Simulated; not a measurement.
`C/[C]([GeH3])=C\F` + `[F][GeH2][F]` → `[F][GeH]([F])[GeH3]` + `C/C=C\F`  (formal exchange of groups at a Ge–C bond)

Calculated with an electronic-structure code (gas phase, PBE0-D4/def2-TZVP geometries, no zero-point term in ΔE). CBS: MP2 limit from def2 TZ/QZ plus the TZ coupled-cluster correction, frozen cores. Double bonds are as drawn, so ΔE can hold a change between cis and trans. Functionals use def2-TZVPP. For Ge outer-core shells are correlated without core-valence functions, which leaves a few kJ/mol of doubt a bond. Scalar relativity is left out up to krypton.

| level | ΔE (kJ/mol) |
| --- | --- |
| PBE0-D4 | -45.3 |
| MP2/def2-QZVPP | -29.2 |

Problem. What does CCSD(T)/CBS give? (An estimate is asked.)

Solution. The program gave: -36.3 kJ/mol. The listed levels differ from it by -9.0, 7.1 kJ/mol.

Largest T1 diagnostic among the species: 0.012.

In def2-TZVPP, CCSD(T) changes the Hartree–Fock value by +6.4 kJ/mol (the triples alone add +2.1 kJ/mol) and MP2 changes it by +12.2 kJ/mol. The D4 term adds +4.5 kJ/mol with B3LYP and +2.4 kJ/mol with PBE0; it sums over pairs of atoms, weighted by their polarisabilities, and B3LYP, whose exchange is more repulsive, gets the larger term. From PBE to PBE0 (25 % exact exchange), in def2-TZVPP and without D4, ΔE moves by +3.6 kJ/mol.

B3LYP here is the variant with VWN-RPA as its local correlation; programs differ in this.

CCSD(T)/CBS has its own doubt, a few kJ/mol and more with outer-core shells, so smaller differences from it don't rank the levels.

Wall-clock times of runs on species here (5 to 12 atoms): PBE0-D4/def2-TZVPP single point (4 runs), 1.6 to 4.5 s each on 2 to 4 threads; PBE0-D4/def2-TZVP vibrational analysis (2 runs), 23 s to 2.4 min each on 2 threads, plus one NVIDIA H100 GPU for one of the runs. They ran on AMD EPYC 7R13 or Arm Neoverse V1 (where recorded). Some hosts and some GPUs were shared, and the program was a development build.
